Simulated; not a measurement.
Charge is removed step by step from the 4d down level of Ru+, starting from [Kr] 4d(up 5, down 2). Calculated with a radial shooting solver on a logarithmic mesh with Libxc functionals: scalar-relativistic Kohn-Sham, PBE, spin-polarised, spherical densities, finite nucleus; Fermi nuclear charge, rms radius 4.4809 fm. At the starting occupation the eigenvalue is -11.383 eV. Estimate the energy to remove one whole electron from this level, the eigenvalue at the end, and how far E(n) bends from a straight line.

Answer. Delta-SCF 16.717 eV; final eigenvalue -22.335 eV; the deviation from the straight line is -1.370 eV at 0.5 electron removed, the largest on the grid computed. Slater's transition state (half an electron removed) gives 16.647 eV. Integrating minus the eigenvalue over the occupation (Janak's theorem) gives 16.718 eV. In this scalar-relativistic scheme the density is built from large components alone, so the theorem holds only approximately. The mean slope of the eigenvalue, de/dn, is 11.0 eV per electron. Ionisation energy of Ru+ in the NIST Atomic Spectra Database: 16.8 eV (semi-empirical).

Timing: 11 timed runs behind this took 0.16 to 0.17 s of wall time each (median 0.17 s), on one thread (processor not recorded).
